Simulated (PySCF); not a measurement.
CdAt⁻: input and log

State: ¹Σ⁺ (singlet), closed shell.

An equivalent input (the run itself took its basis sets from the Basis Set Exchange, started from a PBE0 density and held the occupation σ 9α 9β, πx 5α 5β, πy 5α 5β, δx 2α 2β, δy 2α 2β):

```python
from pyscf import gto, scf, cc
mol = gto.M(atom='Cd 0 0 0; At 0 0 3.302', basis={'Cd': 'def2-SVPD', 'At': 'def2-SVPD'}, ecp={'Cd': 'def2-SVPD', 'At': 'def2-SVPD'},
            charge=-1, spin=0, verbose=4, symmetry='C2v')
mf = scf.RHF(mol)
mf.irrep_nelec = {'A1': 22, 'A2': 4, 'B1': 10, 'B2': 10}
mf.conv_tol = 1e-9
mf.max_cycle = 60
mf.diis_space = 10
mf.kernel()
mycc = cc.CCSD(mf, frozen=[0, 1, 2, 3, 64, 65, 66, 67, 68])
mycc.run(conv_tol=1e-7, conv_tol_normt=1e-5, max_cycle=80, diis_space=8)
et = mycc.ccsd_t()
```

The SCF ended at -428.28933654 hartree. The coupled-cluster part of the log:

```
******** <class 'pyscf.cc.ccsd.CCSD'> ********
CC2 = 0
CCSD nocc = 19, nmo = 60
frozen orbitals [0, 1, 2, 3, 64, 65, 66, 67, 68]
max_cycle = 80
direct = 0
conv_tol = 1e-07
conv_tol_normt = 1e-05
diis_space = 8
diis_start_cycle = 0
diis_start_energy_diff = 1e+09
Init t2, MP2 energy = -428.78619453625  E_corr(MP2) -0.496857991683036
Init E_corr(CCSD) = -0.496857991695367
cycle = 1  E_corr(CCSD) = -0.476863381965724  dE = 0.0199946097  norm(t1,t2) = 0.0672809
cycle = 2  E_corr(CCSD) = -0.487491148144397  dE = -0.0106277662  norm(t1,t2) = 0.0212347
cycle = 3  E_corr(CCSD) = -0.48799305460006  dE = -0.000501906456  norm(t1,t2) = 0.0107496
cycle = 4  E_corr(CCSD) = -0.489314489945022  dE = -0.00132143534  norm(t1,t2) = 0.00397676
cycle = 5  E_corr(CCSD) = -0.489320191605936  dE = -5.70166091e-06  norm(t1,t2) = 0.000919866
cycle = 6  E_corr(CCSD) = -0.489263513733231  dE = 5.66778727e-05  norm(t1,t2) = 0.000379717
cycle = 7  E_corr(CCSD) = -0.489263326742677  dE = 1.86990554e-07  norm(t1,t2) = 0.000102432
cycle = 8  E_corr(CCSD) = -0.489267263708057  dE = -3.93696538e-06  norm(t1,t2) = 3.56407e-05
cycle = 9  E_corr(CCSD) = -0.489267452578192  dE = -1.88870135e-07  norm(t1,t2) = 1.25467e-05
cycle = 10  E_corr(CCSD) = -0.489267088850765  dE = 3.63727427e-07  norm(t1,t2) = 4.63458e-06
cycle = 11  E_corr(CCSD) = -0.489267219096471  dE = -1.30245706e-07  norm(t1,t2) = 1.90581e-06
cycle = 12  E_corr(CCSD) = -0.489267196763229  dE = 2.2333242e-08  norm(t1,t2) = 5.73753e-07
CCSD converged
E(CCSD) = -428.7786037413306  E_corr = -0.4892671967632288
CCSD(T) correction = -0.0125711752819746
```

T1 diagnostic 0.013, D1 0.062, 38 electrons correlated, 5 of the virtual orbitals (those above 20 hartree) left out.

Repeating this along the bond gives Re = 3.349 Å and ωe = 58.6 cm⁻¹.

A point of this curve took 29 CPU seconds beside 0.62 for the integrals, on Arm Neoverse N1 (shared host).

Correlated steps freeze 4 core orbitals. Spin–orbit coupling is left out.
